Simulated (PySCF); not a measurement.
H2BO3, doublet, at the geometry optimised at the base level. Base run: HF/6-31G, frequencies (PySCF).

The PySCF input:
```python
from pyscf import gto, scf
from pyscf.hessian import thermo

mol = gto.Mole()
mol.atom = '''
    O     1.365212   -0.479129    0.004199
    B     0.046977   -0.016487    0.000144
    O    -0.927627   -0.971772    0.002610
    O    -0.116854    1.338339   -0.005823
    H    -1.860272   -0.818936    0.000476
    H    -0.940457    1.801867   -0.009091
'''
mol.basis = '6-31g'
mol.charge = 0
mol.spin = 1
mol.verbose = 3
mol.build()

mf = scf.UHF(mol)
mf.kernel()
hess = mf.Hessian().kernel()
freq = thermo.harmonic_analysis(mf.mol, hess)
print('frequencies / cm-1', freq['freq_wavenumber'].round(1))
th = thermo.thermo(mf, freq['freq_au'], 298.15, 101325)
thermo.dump_thermo(mf.mol, th)
```

The base run was repeated with changes; each row names its change, and settings that it needs were set with it.

| change | lowest frequency (cm⁻¹, imaginary negative) | highest frequency (cm⁻¹) | ZPE (kcal/mol) | G - E (kcal/mol) | S (cal/mol/K) | symmetry number |
|---|---|---|---|---|---|---|
| base | 324 | 4131 | 23.30 | 6.32 | 68.0 | 1 |
| basis, same geometry = STO-3G | -811 | 4753 | 23.16 | 6.02 | 68.4 | 1 |
| basis, same geometry = cc-pVDZ | 281 | 4178 | 23.31 | 6.30 | 68.2 | 1 |
| temperature (K) = 200 | 324 | 4131 | 23.30 | 12.72 | 62.3 | 1 |
| rotations projected out = off | -1 | 4131 | 23.30 | 3.65 | 78.9 | 1 |
| temperature (K) = 600 | 324 | 4131 | 23.30 | -16.38 | 81.6 | 1 |
| isotope = D at atom 5 | 264 | 4128 | 21.19 | - | - | - |
| geometry = the start, not optimised at this level | 372 | 3941 | 24.16 | 7.32 | 66.9 | 1 |
| geometry = optimised, then displaced by 0.05 Å | 421 | 3703 | 23.25 | 6.47 | 66.1 | 1 |

Harmonic values, unscaled, for an ideal gas; the base geometry was optimised at the base level, and rows that don't name a geometry use it. That geometry is planar with both H atoms pointing away from the bare O and has C2v symmetry, so its symmetry number is 2. The runs used 1, so at this geometry the listed S is too high by R ln 2 and G - E too low by RT ln 2. With rotations not projected out, the -1 cm⁻¹ is a rotation, and the shifts in S and G - E are an artefact of counting near-zero rotational modes as vibrations.

Open shells are given as the SCF converged; they aren't shown to be the lowest states, and a large step between rows can be another state.
